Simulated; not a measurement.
Born–Oppenheimer molecular dynamics of C$_{3}$H$_{5}$FOSi (11 atoms, charge 0, multiplicity 1). It starts from a relaxed structure.

Theory: RKS B3LYP/STO-3G.

```
ensemble        : NVT, Langevin thermostat
time step       : 0.25 fs
steps asked     : 400
set temperature : 1000 K
friction        : 0.01 /fs
masses          : H 3.016 u
seed            : 591050
```

Frames 1.25 fs apart, positions in Å, forces in eV/Å.

Velocities at 62.5 fs (Å/ps):

```
C 1.25 0.57 11.54
C -11.54 7.35 12.16
F -3.48 -2.66 2.93
C -8.26 8.74 -5.51
O -7.98 20.36 0.45
Si -2.26 0.47 1.33
H -2.74 -27.06 -26.82
H 7.61 9.05 29.24
H -21.04 25.89 -14.87
H 20.38 -0.27 -11.85
H -15.54 6.50 22.81
```

```xyz
11
Properties=species:S:1:pos:R:3:forces:R:3 time_fs=62.5 energy_less_start_eV=0.669 T=1154
C -0.567 -0.841 2.020 0.58 0.04 0.49
C -0.049 -0.692 0.579 1.28 0.12 -0.66
F 0.602 -1.858 0.052 -1.06 1.58 0.79
C 0.104 0.481 -0.114 -0.22 -1.72 -0.73
O -0.441 1.781 -0.220 -0.72 0.09 0.56
Si 0.153 1.153 -1.786 1.34 0.73 1.92
H 0.324 -0.844 2.736 -1.23 -0.96 -0.64
H -1.232 -1.740 1.993 0.77 0.20 0.92
H -1.169 0.014 2.379 -0.10 0.07 -0.63
H 1.202 2.077 -2.043 0.61 0.08 -0.76
H -0.844 1.015 -2.736 -1.24 -0.22 -1.26
11
Properties=species:S:1:pos:R:3:forces:R:3 time_fs=63.8 energy_less_start_eV=0.620 T=1211
C -0.566 -0.840 2.036 -0.66 1.20 -0.15
C -0.062 -0.683 0.594 1.61 0.06 -1.50
F 0.598 -1.859 0.057 -1.29 1.98 0.97
C 0.092 0.490 -0.122 -0.51 -1.91 0.11
O -0.451 1.807 -0.221 -0.36 -0.49 0.36
Si 0.150 1.155 -1.783 1.67 1.34 1.74
H 0.320 -0.882 2.703 -0.49 -0.58 0.26
H -1.221 -1.732 2.033 0.40 -0.12 0.73
H -1.195 0.049 2.360 0.75 -0.92 -0.56
H 1.229 2.076 -2.060 0.12 -0.33 -0.62
H -0.866 1.022 -2.711 -1.25 -0.24 -1.35
11
Properties=species:S:1:pos:R:3:forces:R:3 time_fs=65.0 energy_less_start_eV=0.686 T=1153
C -0.566 -0.839 2.051 -1.68 2.09 -0.99
C -0.073 -0.676 0.607 1.78 0.10 -2.17
F 0.592 -1.858 0.063 -1.42 2.24 1.07
C 0.078 0.499 -0.128 -0.73 -2.09 0.90
O -0.460 1.833 -0.222 -0.05 -1.02 0.19
Si 0.148 1.154 -1.780 1.67 1.85 1.25
H 0.314 -0.919 2.669 0.46 -0.27 1.21
H -1.205 -1.724 2.077 -0.05 -0.48 0.52
H -1.212 0.077 2.339 1.30 -1.54 -0.33
H 1.256 2.071 -2.079 -0.31 -0.67 -0.49
H -0.894 1.025 -2.695 -0.97 -0.21 -1.17
11
Properties=species:S:1:pos:R:3:forces:R:3 time_fs=66.2 energy_less_start_eV=0.817 T=1086
C -0.570 -0.839 2.061 -2.11 2.82 -1.61
C -0.079 -0.668 0.618 1.77 0.07 -2.65
F 0.587 -1.854 0.070 -1.47 2.37 1.11
C 0.062 0.506 -0.132 -0.86 -2.09 1.48
O -0.468 1.859 -0.224 0.21 -1.54 0.04
Si 0.145 1.153 -1.777 1.44 2.26 0.64
H 0.309 -0.962 2.638 1.17 0.01 1.89
H -1.192 -1.716 2.120 -0.58 -0.92 0.28
H -1.224 0.097 2.314 1.63 -1.88 -0.01
H 1.279 2.066 -2.100 -0.70 -0.95 -0.35
H -0.928 1.020 -2.686 -0.48 -0.16 -0.83
11
Properties=species:S:1:pos:R:3:forces:R:3 time_fs=67.5 energy_less_start_eV=0.938 T=965
C -0.578 -0.833 2.069 -1.78 2.90 -1.84
C -0.083 -0.663 0.626 1.57 0.14 -2.86
F 0.582 -1.849 0.077 -1.47 2.41 1.11
C 0.043 0.513 -0.134 -0.88 -2.09 1.87
O -0.476 1.883 -0.226 0.40 -1.95 -0.07
Si 0.142 1.151 -1.773 1.05 2.50 0.04
H 0.312 -1.002 2.615 1.24 0.32 2.07
H -1.186 -1.708 2.162 -0.96 -1.14 0.06
H -1.230 0.112 2.293 1.74 -1.90 0.30
H 1.300 2.053 -2.121 -0.97 -1.12 -0.23
H -0.964 1.010 -2.680 0.06 -0.08 -0.45
11
Properties=species:S:1:pos:R:3:forces:R:3 time_fs=68.8 energy_less_start_eV=1.002 T=907
C -0.591 -0.822 2.076 -0.68 2.12 -1.71
C -0.086 -0.657 0.629 1.28 0.09 -2.76
F 0.576 -1.845 0.083 -1.46 2.43 1.08
C 0.021 0.517 -0.135 -0.79 -1.98 1.98
O -0.481 1.903 -0.229 0.50 -2.21 -0.14
Si 0.140 1.150 -1.769 0.62 2.58 -0.48
H 0.322 -1.043 2.601 0.64 0.76 1.79
H -1.187 -1.703 2.202 -1.12 -1.01 -0.17
H -1.227 0.121 2.277 1.58 -1.59 0.62
H 1.318 2.031 -2.144 -1.15 -1.20 -0.12
H -0.998 0.999 -2.677 0.58 0.00 -0.10
11
Properties=species:S:1:pos:R:3:forces:R:3 time_fs=70.0 energy_less_start_eV=1.029 T=930
C -0.604 -0.809 2.079 0.97 0.44 -1.37
C -0.088 -0.649 0.627 0.92 -0.22 -2.21
F 0.570 -1.839 0.089 -1.41 2.41 1.00
C -0.004 0.518 -0.132 -0.62 -1.54 1.65
O -0.486 1.921 -0.232 0.56 -2.44 -0.17
Si 0.137 1.151 -1.765 0.12 2.47 -0.78
H 0.338 -1.084 2.599 -0.43 1.33 1.17
H -1.194 -1.702 2.239 -1.05 -0.54 -0.44
H -1.212 0.122 2.263 1.10 -0.83 0.97
H 1.329 2.002 -2.168 -1.19 -1.16 -0.03
H -1.029 0.988 -2.677 1.03 0.08 0.21
11
Properties=species:S:1:pos:R:3:forces:R:3 time_fs=71.2 energy_less_start_eV=1.107 T=916
C -0.617 -0.794 2.081 2.75 -1.77 -1.11
C -0.091 -0.643 0.622 0.50 -0.47 -1.44
F 0.564 -1.829 0.094 -1.31 2.25 0.86
C -0.029 0.518 -0.128 -0.39 -0.96 1.05
O -0.489 1.936 -0.235 0.58 -2.58 -0.17
Si 0.134 1.153 -1.764 -0.37 2.21 -0.84
H 0.354 -1.120 2.604 -1.43 1.89 0.57
H -1.204 -1.697 2.271 -0.93 -0.07 -0.68
H -1.190 0.116 2.254 0.36 0.39 1.33
H 1.333 1.969 -2.194 -1.11 -1.04 0.02
H -1.053 0.977 -2.676 1.35 0.15 0.41
11
Properties=species:S:1:pos:R:3:forces:R:3 time_fs=72.5 energy_less_start_eV=1.227 T=705
C -0.626 -0.781 2.080 4.19 -3.90 -0.93
C -0.092 -0.639 0.614 0.03 -0.53 -0.57
F 0.557 -1.817 0.100 -1.12 1.92 0.64
C -0.051 0.518 -0.123 -0.14 -0.40 0.39
O -0.489 1.949 -0.241 0.56 -2.67 -0.10
Si 0.133 1.154 -1.762 -0.91 1.82 -0.76
H 0.366 -1.147 2.614 -2.10 2.32 0.10
H -1.215 -1.692 2.299 -0.80 0.32 -0.89
H -1.168 0.109 2.252 -0.41 1.72 1.62
H 1.324 1.929 -2.222 -0.82 -0.80 0.01
H -1.069 0.971 -2.673 1.52 0.20 0.51
11
Properties=species:S:1:pos:R:3:forces:R:3 time_fs=73.8 energy_less_start_eV=1.315 T=673
C -0.631 -0.772 2.079 4.95 -5.26 -0.81
C -0.093 -0.636 0.606 -0.40 -0.51 0.27
F 0.550 -1.804 0.106 -0.88 1.50 0.38
C -0.073 0.517 -0.120 0.09 0.12 -0.20
O -0.488 1.959 -0.248 0.50 -2.67 0.01
Si 0.131 1.156 -1.760 -1.46 1.39 -0.69
H 0.373 -1.165 2.624 -2.44 2.53 -0.23
H -1.226 -1.684 2.316 -0.68 0.59 -1.03
H -1.145 0.109 2.259 -0.88 2.58 1.79
H 1.309 1.888 -2.249 -0.42 -0.51 -0.06
H -1.079 0.966 -2.669 1.62 0.23 0.57
11
Properties=species:S:1:pos:R:3:forces:R:3 time_fs=75.0 energy_less_start_eV=1.269 T=711
C -0.629 -0.768 2.076 4.67 -5.29 -0.58
C -0.095 -0.631 0.598 -0.77 -0.45 0.98
F 0.542 -1.791 0.113 -0.63 1.09 0.10
C -0.096 0.517 -0.120 0.30 0.43 -0.60
O -0.488 1.966 -0.255 0.40 -2.56 0.15
Si 0.127 1.159 -1.758 -1.94 0.99 -0.71
H 0.369 -1.172 2.627 -2.39 2.53 -0.34
H -1.242 -1.671 2.331 -0.53 0.77 -1.16
H -1.125 0.123 2.275 -0.77 2.48 1.73
H 1.291 1.846 -2.276 0.02 -0.22 -0.15
H -1.082 0.962 -2.667 1.63 0.24 0.59
11
Properties=species:S:1:pos:R:3:forces:R:3 time_fs=76.2 energy_less_start_eV=1.090 T=838
C -0.621 -0.770 2.071 3.49 -3.91 -0.23
C -0.100 -0.624 0.589 -1.02 -0.64 1.74
F 0.533 -1.777 0.122 -0.37 0.66 -0.22
C -0.117 0.517 -0.119 0.48 0.86 -1.06
O -0.488 1.969 -0.261 0.30 -2.38 0.30
Si 0.123 1.160 -1.754 -2.20 0.69 -0.74
H 0.353 -1.167 2.625 -1.95 2.30 -0.28
H -1.260 -1.653 2.345 -0.42 0.73 -1.26
H -1.108 0.145 2.297 -0.20 1.48 1.40
H 1.272 1.810 -2.308 0.38 -0.01 -0.19
H -1.076 0.958 -2.664 1.51 0.24 0.55
```

Of the whole run (100 fs, mean temperature of the second half 862 K): The mean temperature of the second half is 14 % below the set value. A run of 0.1 ps of so small a system gives no equilibrium averages. Limits of this set-up: minimal basis.

The run took 12 min on 1 thread of Arm Neoverse V1, on a shared host, peak memory 0.091 GiB.
